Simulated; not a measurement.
Input:
A basis named .json is the Basis Set Exchange file of that set.

Input:
```yaml
crystal:
  periodic: [false, false, false]
  atoms:
    - {symbol: Ga, position_ang: [0.00000000, 0.00000000, 0.00000000]}
    - {symbol: H, position_ang: [-0.00000000, -0.00000000, -1.52926086]}
    - {symbol: H, position_ang: [0.00000000, 0.00000000, 1.52926086]}
basis:
  gaussian:
    orbitals: cc-pVTZ
    fitting: {mean_field: def2-universal-jkfit, correlation: cc-pVTZ-RIFIT.json}
total_charge: 1
magnetization: {spin_polarized: false}
correlation: {method: mp2, electrons: outside_noble_gas}
```

Problem. Predict the final energy.

Solution. -1924.21687 Eh (RI-MP2/cc-pVTZ). The basis has 71 functions. The frozen core is 14 orbitals, the Ga 3d shell included, so only the two Ga–H bonding orbitals are correlated.
